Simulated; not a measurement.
All-electron atom: Pu2+ in [Rn] 5f6 (the NIST ground configuration). Calculated with a radial shooting solver on a logarithmic mesh with Libxc functionals: Dirac Kohn-Sham, PBE, spin-unpolarised, spherical densities, finite nucleus; open shells are shared between the two j in proportion to 2j + 1; Fermi nuclear charge, rms radius 5.8948 fm.

Unscreened Slater integrals over Kohn-Sham orbitals (hartree). Large and small components are both included.

integral           value
F0(5f7/2,5f7/2)  0.65155
F2(5f7/2,5f7/2)  0.31447
F4(5f7/2,5f7/2)  0.20211
F6(5f7/2,5f7/2)  0.14722
F0(5f7/2,5f5/2)  0.66220
F2(5f7/2,5f5/2)  0.32017
F4(5f7/2,5f5/2)  0.20597
G2(5f7/2,5f5/2)  0.31979
G4(5f7/2,5f5/2)  0.20578
G6(5f7/2,5f5/2)  0.14998
F0(5f7/2,6p3/2)  0.54152
F2(5f7/2,6p3/2)  0.24366
G2(5f7/2,6p3/2)  0.17244
G4(5f7/2,6p3/2)  0.12459
F0(5f7/2,6p1/2)  0.59568
G4(5f7/2,6p1/2)  0.15827
F0(5f5/2,5f5/2)  0.67330
F2(5f5/2,5f5/2)  0.32639
F4(5f5/2,5f5/2)  0.21025
F0(5f5/2,6p3/2)  0.54713
F2(5f5/2,6p3/2)  0.24277
G2(5f5/2,6p3/2)  0.16708
G4(5f5/2,6p3/2)  0.12147
F0(5f5/2,6p1/2)  0.60316
G2(5f5/2,6p1/2)  0.21939
F0(6p3/2,6p3/2)  0.49061
F2(6p3/2,6p3/2)  0.26807
F0(6p3/2,6p1/2)  0.52306
G2(6p3/2,6p1/2)  0.26785
F0(6p1/2,6p1/2)  0.56614

Cost: the calculation behind this took 0.26 s of wall time on one thread (processor not recorded).
